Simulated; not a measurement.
The numbers below are computed, except where a source is named.
Kinetic energies: the exact non-interacting value of the Kohn-Sham orbitals and orbital-free approximations, as 100 (|E| - |E exact|)/|E exact|, negative where the magnitude is too small. Species: Rh4+ [Kr] 4d5; Rn [Rn]; Al3+ [Ne]; N3+ [He] 2s2; Mg11+ 1s1. Level of theory: non-relativistic Kohn-Sham, LDA (Slater exchange, Perdew-Wang correlation), spin-polarised, spherical densities, point nucleus (a radial shooting solver on a logarithmic mesh with Libxc functionals). Every spin shell is full or empty, so the densities are truly spherical. Functionals are evaluated on that one density, not self-consistently.

functional          Rh4+       Rn     Al3+      N3+    Mg11+
exact (hartree)  4676.62  21854.7  238.755  50.5257  71.4819
Thomas-Fermi       -5.46    -4.50    -7.70   -10.62    -8.27
TF + vW/9          -0.67    -0.66    -0.46    -0.64    +2.84
TF + vW/5          +3.15    +2.41    +5.33    +7.34   +11.73
LC94               +0.08    +0.03    +0.16    -0.61    +2.32
APBEK              +0.14    +0.06    +0.29    -0.58    +2.16
revAPBEK           +0.32    +0.19    +0.70    +0.20    +3.06
Perdew 92          -0.67    -0.65    -0.45    -0.62    +2.86
Thakkar            -0.53    -0.79    +0.02    -0.41    +2.52
LKT               +20.01   +15.48   +33.59   +51.00   +62.72
DePristo-Kress     -0.07    -0.19    +0.10    -1.95    +3.04

Cost: 5 timed runs behind this took 0.03 to 0.29 s of wall time each (median 0.08 s), on one thread (processor not recorded).
